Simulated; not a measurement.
This geometry of CH₆BOSi (10 atoms, charge 1, multiplicity 1) is a first-order saddle point.

These are results of an electronic-structure code, RKS r2SCAN-D4/6-31G, not measurements.

```xyz
10
Properties=species:S:1:pos:R:3
C -0.823 1.616 -0.947
O -0.507 0.395 -1.067
B 0.381 -0.639 -0.584
Si 0.201 -1.352 1.207
H -1.647 1.977 -1.558
H -0.273 2.264 -0.262
H 1.224 -0.971 -1.348
H 1.158 -2.400 1.635
H -0.845 -0.831 2.128
H 1.131 -0.059 0.796
```

(1) Which two structures does it join? (They come from a converged band through this point; their orientation in space is the band's.)

(2) How far does it lie above each of them?

Results:

(1) Bonds broken: Si4–H10. Bonds formed: B3–H10.

Image 0:

```xyz
10
Properties=species:S:1:pos:R:3
C -1.037 1.664 -1.078
O -0.255 0.693 -0.866
B 0.577 -0.370 -0.572
Si 0.528 -1.217 1.298
H -2.031 1.453 -1.466
H -0.682 2.671 -0.861
H 1.281 -0.702 -1.473
H 0.295 -2.675 1.063
H -0.564 -0.570 2.091
H 1.887 -0.948 1.864
```

Image 6:

```xyz
10
Properties=species:S:1:pos:R:3
C -0.744 1.732 -0.986
O -0.682 0.526 -0.619
B 0.585 -0.210 -0.086
Si 0.115 -1.526 1.302
H -1.701 2.097 -1.352
H 0.137 2.378 -0.937
H 0.833 -1.090 -0.914
H 1.193 -2.363 1.918
H -1.250 -2.070 1.601
H 1.514 0.525 0.073
```

(2) 0.51 eV above the first and 0.27 eV above the second. This is the barrier of this one path; another mechanism may lie lower. The orbitals stay closed-shell, which can raise the energy where a bond breaks towards radicals; this wasn't checked here. Limits of this set-up: no polarisation functions, the dipole of an ion depends on the origin.

Time of the run: 8.5 min on 1 thread of Arm Neoverse V2, on a shared host, peak memory 0.12 GiB.
